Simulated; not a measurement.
One change: `CN(C)CF` becomes `C[N]([GaH2])CF`.

PBE0-D4/def2-TZVP geometries, multiplicity 1. Each molecule was computed in one conformer, which needn't be the lowest.

Scalar relativity is left out up to krypton.

```json
{"property": "size of the dipole moment (ωB97M-V/def2-TZVPP) / D", "`CN(C)CF`": "1.54"}
{"property": "size of the dipole moment (B3LYP/def2-TZVPP) / D", "`CN(C)CF`": "1.58"}
{"property": "HOMO–LUMO gap (PBE0/def2-TZVPP) / eV", "`CN(C)CF`": "8.04"}
{"property": "LUMO energy (B3LYP/def2-TZVPP) / eV", "`CN(C)CF`": "0.88"}
{"property": "LUMO energy (PBE/def2-TZVPP) / eV", "`CN(C)CF`": "0.42"}
{"property": "zero-point energy (PBE0-D4/def2-TZVP) / kJ/mol", "`CN(C)CF`": "298.7"}
```

**Question.** What does the change do to each property? (An estimate is asked.)

**Answer.** The calculation gave: 
```json
{"property": "size of the dipole moment (ωB97M-V/def2-TZVPP) / D", "`C[N]([GaH2])CF`": "1.80", "shift": "0.26"}
{"property": "size of the dipole moment (B3LYP/def2-TZVPP) / D", "`C[N]([GaH2])CF`": "1.78", "shift": "0.20"}
{"property": "HOMO–LUMO gap (PBE0/def2-TZVPP) / eV", "`C[N]([GaH2])CF`": "5.98", "shift": "-2.06"}
{"property": "LUMO energy (B3LYP/def2-TZVPP) / eV", "`C[N]([GaH2])CF`": "-1.44", "shift": "-2.32"}
{"property": "LUMO energy (PBE/def2-TZVPP) / eV", "`C[N]([GaH2])CF`": "-1.94", "shift": "-2.36"}
{"property": "zero-point energy (PBE0-D4/def2-TZVP) / kJ/mol", "`C[N]([GaH2])CF`": "233.4", "shift": "-65.3"}
```

With PBE0 the HOMO falls by 0.34 eV and the LUMO falls by 2.41 eV, so the gap narrows by about 2.07 eV. PBE moves the HOMO by -0.50 eV and ωB97M-V by -0.29 eV. The zero-point energy changes by -65.3 kJ/mol with -3 modes. Dipoles are sizes alone; their direction can turn.

Positive LUMOs are unbound, so they and the gaps depend on the basis.

B3LYP here is the variant with VWN-RPA as its local correlation; programs differ in this.

Wall times of runs on species here (12 to 13 atoms): PBE0-D4/def2-TZVPP single point (2 runs), 2.2 to 3.5 s each; B97M-V/def2-TZVPP single point (2 runs), 8 to 8.5 s each; wB97M-V/def2-TZVPP single point (2 runs), 9 to 11 s each; PBE0-D4/def2-TZVP relaxation (2 runs), 17 to 91 s each; PBE0-D4/def2-TZVP vibrational analysis (2 runs), 2.2 to 2.8 min each. They ran on 4 threads of Arm Neoverse V2 or Intel Xeon Platinum 8488C. The hosts were shared with other jobs. The program was a development build.
